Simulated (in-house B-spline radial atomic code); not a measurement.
RPA and G0W0 for Rn VII (Rn6+), [Xe] 4f14 5d10 6s2, as one setting changes: the share of exact exchange in the PBE hybrid start. A dash marks a level of low quasi-particle weight. Computed with a B-spline radial code for spherical atoms: all electrons, scalar-relativistic (spin-free one-electron X2C), finite nucleus, each spin shell either full or empty, empty states to l = 9 with an (l + 1/2)⁻⁴ tail; G0W0 by contour deformation at full frequency.

Without the two-electron picture change, the correlation of inner shells comes somewhat too large for so heavy an element.

| share of exact exchange in the PBE hybrid start | mean-field level (eV) | G0W0 level (eV) | RPA correlation (Eh) |
| --- | --- | --- | --- |
| 0 | -84.99 | 6s -91.39 | -7.3731 |
| 0.1 | -85.47 | 6s -91.34 | -7.3271 |
| 0.2 | -85.94 | 6s -91.29 | -7.2822 |
| 0.3 | -86.42 | 6s -91.25 | -7.2383 |
| 0.4 | -86.89 | 6s -91.20 | -7.1953 |
| 0.5 | -87.36 | 6s -91.15 | -7.1532 |
| 0.6 | ? | ? | ? |
| 0.7 | -88.30 | 6s -91.06 | -7.0714 |
| 0.8 | ? | ? | ? |
| 0.9 | -89.23 | 6s -90.97 | -6.9928 |
| 1 | -89.69 | 6s -90.93 | -6.9545 |

Question: What belongs in the row for 0.8?

Answer: mean-field level (eV): -88.77; G0W0 level (eV): 6s -91.01; RPA correlation (Eh): -7.0317.

Question: What belongs in the row for 0.6?

Answer: mean-field level (eV): -87.83; G0W0 level (eV): 6s -91.11; RPA correlation (Eh): -7.1119.

Cost: 7 timed runs behind this took 15 to 17 s of wall time each (median 16 s), on one thread (processor not recorded).
